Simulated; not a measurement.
Saddle point of CH7NOSi, singlet (CH₄OSi ([O][CH][SiH3]) + NH₃ → CH₄OSi ([OH][CH][SiH2]) + NH₃; bonds formed: H1–N7, O5–H6; bonds broken: H1–Si2, H6–N7), PBE0-D4/def2-TZVP structure:

```tsv
atom	x (Å)	y (Å)	z (Å)
H1	-1.1565	-0.2711	0.0931
Si2	0.4497	-1.3061	0.5655
C3	1.4535	-0.0339	-0.4779
H4	2.3709	-0.3402	-1.0312
O5	1.0873	1.1285	-0.6547
H6	-0.6057	1.2754	-0.3304
N7	-1.5389	0.8270	-0.1586
H8	0.8487	-0.8073	1.9307
H9	1.2298	-2.5770	0.4091
H10	-2.0116	1.2374	0.6390
H11	-2.1271	0.8671	-0.9845
```

Energies are electronic, without zero-point energy. Barriers and step energies count from the start structure reached by relaxing down the imaginary mode; all methods use the PBE0-D4 structures, on which another method's saddle can fall below an end. Basis: def2-TZVPP, with def2-QZVPP for the basis limit; cores frozen in the correlated methods. B3LYP uses VWN-RPA correlation. Extrapolation: Hartree–Fock as exp(−7.88 √X), correlation as X^−2.97.

| method | barrier (eV) | step energy (eV) |
| --- | --- | --- |
| SPW92 | 0.759 | 0.253 |
| PBE-D4 | ? | 0.499 |
| BLYP-D4 | 1.238 | 0.625 |
| r2SCAN-D4 | 1.252 | 0.599 |
| B97M-V | 1.388 | 0.665 |
| PBE0-D4 | 1.262 | 0.644 |
| B3LYP-D4 | 1.386 | 0.724 |
| r2SCAN0-D4 | 1.386 | 0.702 |
| BHLYP-D4 | 1.621 | 0.919 |
| CAM-B3LYP-D4 | ? | 0.835 |
| wB97X-V | ? | 0.968 |
| wB97M-V | 1.536 | 0.876 |
| B2PLYP | 1.502 | 0.768 |
| PBE-QIDH | 1.478 | 0.776 |
| RPA on PBE | 1.613 | 0.785 |
| HF | 2.073 | 1.329 |
| MP2 | 1.601 | 0.817 |
| CCSD | 1.679 | 0.894 |
| CCSD(T) | 1.575 | 0.774 |

Task: Fill in the withheld barriers. (An estimate is asked for; the value comes from the calculation.)

Result: The calculation gives: PBE-D4 1.060; CAM-B3LYP-D4 1.485; wB97X-V 1.571 eV. Each is the energy of the saddle less that of the start structure, by the same method.

For comparison, the barrier by CCSD(T) at an estimated basis limit (MP2 extrapolated from triple and quadruple zeta, plus CCSD(T) − MP2 in triple zeta) is 1.568 eV.

No T1 diagnostic of these runs exceeds 0.018. The restricted Hartree–Fock reference is unstable towards an unrestricted one at one or more of these structures. A large double-excitation amplitude points to some diradical character; no triplet was computed.

Labels in which every atom is bracketed show which atoms are joined, not bond orders.

For scale, one of the runs: CCSD(T)/def2-TZVPP, 233 basis functions, launched by `dft run in.yaml --threads 4 --pin off --events-out ev --progress --plain --max-ram 9574MiB`. The run took 120 s on 4 CPU threads of an Intel Xeon (shared host), with 4.2 GiB of host memory at its peak.
